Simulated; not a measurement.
Reactions of C3H5BO (`CC#CBO`).

Computed with an electronic-structure code on PBE0-D4/def2-TZVP structures; ΔE is electronic, products minus reactants. CCSD(T)/CBS adds triple-zeta CCSD(T) − MP2 to the extrapolated MP2 energy (def2 sets, frozen cores). This one scheme is used for every species. DFT in def2-TZVPP. Triplets are unrestricted, without spin–orbit coupling. One conformer a species, not always the lowest. Close contacts that the SMILES don't draw, and that count in the energies: S···B 2.14 Å in `BCSBO`.

```tsv
reaction	B2PLYP (kcal/mol)	PBE-D4 (kcal/mol)	MP2/CBS(def2) (kcal/mol)	CCSD(T)/CBS(def2) (kcal/mol)
`CC#CBO` + ethanol → `CCOC` + `C#CBO`	14.8	16.1	15.9	14.5
`CC#CBO` → `BC1=CCO1`	63.9	55.8	65.4	62.4
`CC#CBO` + `[OH][AlH][SH]` → `C[O][AlH][SH]` + `C#CBO`	19.7	20.7	21.5	19.6
`CC#CBO` + `BCS` → `BCSBO` + `C#CC`	-10.8	-15.4	-15.0	-13.2
`CC#CBO` + H₂O → `OBC#CO` + CH₄	13.4	11.1	17.4	16.1
`CC#CBO` + H₂ → `BC#CC` + H₂O	27.9	28.0	28.2	27.2
`CC#CBO` → `C#CBO` + `[CH2]` (triplet)	108.4	113.1	112.9	109.3
```

Largest T1 diagnostic: 0.015, for `C#CBO`.

Wall-clock times of runs on species here: PBE0-D4/def2-TZVP vibrational analysis (15 runs), 0.15 s to 5.2 min each. They ran on 2 to 4 threads of various AMD EPYC and Arm Neoverse processors (where recorded). Some shared hosts; development build.
